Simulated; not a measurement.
Starting geometry of a relaxation: [SnH3]+ (intended: SMILES [SnH3+]), all coordinates scaled by 0.88.

```xyz
4

Sn    -0.0025    -0.0011    -0.0007
H      0.5966    -0.4130     1.3385
H     -0.3575     1.4655    -0.2561
H     -0.2367    -1.0513    -1.0818
```
Charge +1, spin multiplicity 1.

Method: frozen-core CCSD(T)/def2-TZVP with def2 ECPs, restricted.

After 4 energy evaluations the energy has fallen by 0.69 eV and the intended bonds are there. The end point (D3h): minimum.

Final geometry:
Bonds (Å): Sn1–H2 1.680, Sn1–H3 1.680, Sn1–H4 1.680; angles (°): H2–Sn1–H3 120.0, H2–Sn1–H4 120.0, H3–Sn1–H4 120.0.

Frozen orbitals beyond the core potentials: 4. Bonds are judged by distance (1.2 times the sum of covalent radii, 1.32 for bridging hydrogen, 1.5 where pieces are held stiffly; atoms across a flat four-ring of two O, N, S or halogen bridges, and doubly bridged s-block atoms, are not joined).
